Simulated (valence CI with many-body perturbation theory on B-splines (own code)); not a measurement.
## Which ion has this spectrum?

A relativistic CI+MBPT calculation for an atom or ion with 6 electrons gives these levels (× 10³ cm⁻¹):

| J | Parity | E | g |
| --- | --- | --- | --- |
| 0 | even | 0.00 |  |
| 1 | even | 77707 | 1.43 |
| 2 | even | 77789 | 1.07 |
| 2 | odd | 82159 | 1.41 |
| 1 | odd | 83438 | 1.09 |
| 2 | even | 156407 | 1.25 |
| 0 | even | 157338 |  |
| 2 | odd | 159700 | 1.51 |
| 3 | odd | 160007 | 1.24 |
| 0 | odd | 161211 |  |
| 2 | odd | 161480 | 0.99 |
| 1 | odd | 161501 | 1.27 |
| 1 | odd | 161543 | 1.21 |
| 2 | even | 166204 | 1.25 |

The energies are calculated, and their last digits are not significant.

(1) Which is it?
A. Ds104+
B. Mt103+
C. Cn106+
D. Hs102+

## Answers

(1) B. Mt103+, ground level (2s^2 2p1/2^2) J=0.

Cost: the run behind this took 1.7 min of wall time on one thread of Arm Neoverse V1. The host was shared with other jobs.
